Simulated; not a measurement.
Two isomers of CH5BO2Si: A = `O=CBO[SiH3]`, B = `O=CB(O)[SiH3]`.

Calculated with an electronic-structure code (gas phase, PBE0-D4/def2-TZVP geometries, no zero-point term in ΔE). CCSD(T)/CBS is the MP2 limit (def2-TZVPP, def2-QZVPP) plus CCSD(T) − MP2 in def2-TZVPP, frozen cores. DFT in def2-TZVPP. B3LYP here is the variant with VWN-RPA as its local correlation; programs differ in this. Each species was taken in one conformer, which may not be the lowest.

Which isomer does CCSD(T)/CBS put lower? Give the gap. (Best estimate.)

The program gave: A, by 99.0 kJ/mol.

Give E(B) − E(A) in kJ/mol with CCSD/def2-TZVPP, B3LYP-D4, CCSD(T)/def2-TZVPP, HF/def2-TZVPP, B2PLYP, BLYP-D4, LDA (SPW92). (An estimate is asked.)

The calculation gave: CCSD/def2-TZVPP 100.6, B3LYP-D4 98.7, CCSD(T)/def2-TZVPP 97.1, HF/def2-TZVPP 122.9, B2PLYP 101.1, BLYP-D4 92.8, LDA (SPW92) 72.8. None reverses the order clearly.

Does the order hold for the free energy at 298.15 K (harmonic terms from PBE0-D4)? (Estimate.)

The calculation gave: Yes: G(B) − G(A) = +97.2 kJ/mol, for one conformer each. Modes under 60 cm⁻¹, often nearly free rotors, make the harmonic entropy too high.

Largest T1 diagnostic: 0.016.

At CCSD(T), def2-SVP lies −14.4 kJ/mol from the extrapolated value and def2-TZVPP −1.9 kJ/mol. Leaving LDA and LC-ωPBE aside and taking each functional with its dispersion term where it has one, the values, not all of them listed here, spread over 37.1 kJ/mol, from PBE-D4 to BHLYP-D4.

Wall times of runs on species here (10 atoms): PBE-D4/def2-TZVPP single point (2 runs), 2 to 2.2 s each; LC-wPBE/def2-TZVPP single point (2 runs), 2.2 to 3.5 s each; MP2/def2-QZVPP single point (2 runs), 18 to 20 s each; PBE0-D4/def2-TZVP vibrational analysis (2 runs), 1.9 to 3 min each. They ran on 4 threads of Arm Neoverse V1 (where recorded). Some hosts were shared, so the times are rough. The program was a development build.
